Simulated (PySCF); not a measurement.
Input for PySCF:
```python
from pyscf import gto, scf, dft

mol = gto.Mole()
mol.atom = '''
    C     1.23502532    0.24455616    0.01838295
    C    -0.02845231   -0.48036327    0.20825019
    O    -1.17010918    0.18511102   -0.27092783
    H     1.25698436    1.18291950   -0.49910586
    H     2.15143949   -0.18706696    0.36554836
    H    -0.01490920   -1.44991849   -0.31657984
    H    -0.16026187   -0.72702926    1.28348887
    H    -1.11181731    1.11504965   -0.02572778
'''
mol.basis = '6-311g**'
mol.spin = 1
mol.verbose = 4
mol.build()

mf = dft.UKS(mol)
mf.xc = 'pbe0'
mf.kernel()
mf.analyze()
```

Task: Estimate the nuclear repulsion energy that PBE0/6-311G** (PySCF) returns for this input.

Result: 75.4854 Eh

Task: Give the number of basis functions at the level PBE0/6-311G**.

Result: 84

Task: What is the computed HOMO energy (PBE0/6-311G**)?

Result: -6.07 eV

Task: Predict the total energy from PBE0/6-311G**.

Result: -154.228456 Ha

These values belong to the state on which the SCF converged, which isn't shown to be the lowest.
